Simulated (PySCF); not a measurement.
C3H3N2, doublet, at a GFN2-xTB geometry.

PySCF was given this input:
```python
from pyscf import gto, scf, dft

mol = gto.Mole()
mol.atom = '''
    C     0.621447   -1.038867   -0.007048
    C     1.152659    0.209442    0.028910
    N     0.054515    1.045911    0.021727
    C    -1.043364    0.249792   -0.017534
    N    -0.706747   -1.013138   -0.035113
    H     2.157250    0.571845    0.057641
    H     0.071952    2.054382    0.041921
    H    -2.048032    0.622167   -0.031827
'''
mol.basis = 'sto-3g'
mol.charge = 0
mol.spin = 1
mol.verbose = 3
mol.build()

mf = dft.UKS(mol)
mf.xc = 'bhandhlyp'
mf = mf.density_fit(auxbasis='def2-universal-jkfit')
mf.kernel()
```

What <S^2> does PySCF with DF-BHANDHLYP/STO-3G give?

0.767

Give the dipole moment at the level DF-BHANDHLYP/STO-3G.

3.74 D

These values belong to the state on which the SCF converged, which isn't shown to be the lowest.
